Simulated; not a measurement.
The numbers below are computed, except where a source is named.
Initial-state core-level shifts of the nobelium ion No2+ when its valence configuration changes from [Rn] 5f14. Code: a radial shooting solver on a logarithmic mesh with Libxc functionals. Model: Dirac Kohn-Sham, PBE, spin-unpolarised, spherical densities, finite nucleus; open shells fill j = l - 1/2 first; Fermi nuclear charge, rms radius 5.9 fm (estimated from 0.836 A^(1/3) + 0.57 fm). Shifts are changes of the shell-averaged eigenvalues in eV (positive: less bound); the change of the density at the nucleus, which sets a Mossbauer isomer shift, is in e/bohr^3, on a base of 1.449e+07.

valence            2p       4p       4d       5s  density at nucleus
5f13 7s1       -7.356   -7.673   -7.674   -7.636                +773
5f13 7p1       -8.455   -8.772   -8.773   -8.736                +303
5f12 7p2      -17.535  -18.198  -18.197  -18.055                +675
5f12 6d1 7s1  -13.350  -14.058  -14.055  -13.918               +1062
5f12 6d1 7p1  -14.413  -15.125  -15.122  -14.985                +557
5f13 6d1       -5.563   -5.916   -5.915   -5.872                +216
5f13.5 7s0.5   -3.578   -3.732   -3.733   -3.721                +365
5f12 6d2      -11.407  -12.154  -12.150  -12.012                +458
5f11 6d2 7p1  -20.614  -21.754  -21.745  -21.451                +831

Cost: 10 timed runs behind this took 0.23 to 0.27 s of wall time each (median 0.24 s), on one thread (processor not recorded).
